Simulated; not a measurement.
Someone meant to run B3LYP/STO-3G run with an electronic-structure code on Cl$_{2}$Sn, triplet, geometry from GFN2-xTB (such geometries of metal compounds can be far from the true shape) (the spin is typed, not shown lowest) (all electrons, no relativity).

The input:
Input:
```yaml
crystal:
  periodic: [false, false, false]
  atoms:
    - {symbol: Sn, position_ang: [0.00993257, -0.00944619, 0.58952790]}
    - {symbol: Cl, position_ang: [1.24741626, 1.57493270, -0.86320274]}
    - {symbol: Cl, position_ang: [-1.27662969, -1.54714980, -0.87070284]}
basis:
  gaussian:
    orbitals: STO-3G
hamiltonian:
  xc: b3lyp
magnetization: {spin_polarized: true, initial_magnetization: 2}
total_charge: 0.5
```

Output, abridged:

```
Error: invalid value for `total_charge`: a molecule in open space takes a whole number
```

**Question.** Find the mistake and give the fix.

**Answer.** The charge isn't a whole number. The program stops before any SCF cycle: `Error: invalid value for 'total_charge': a molecule in open space takes a whole number`. Mend: a whole number.
```diff
 magnetization: {spin_polarized: true, initial_magnetization: 2}
-total_charge: 0.5
```
The mended run converges to -6875.70399 Eh.
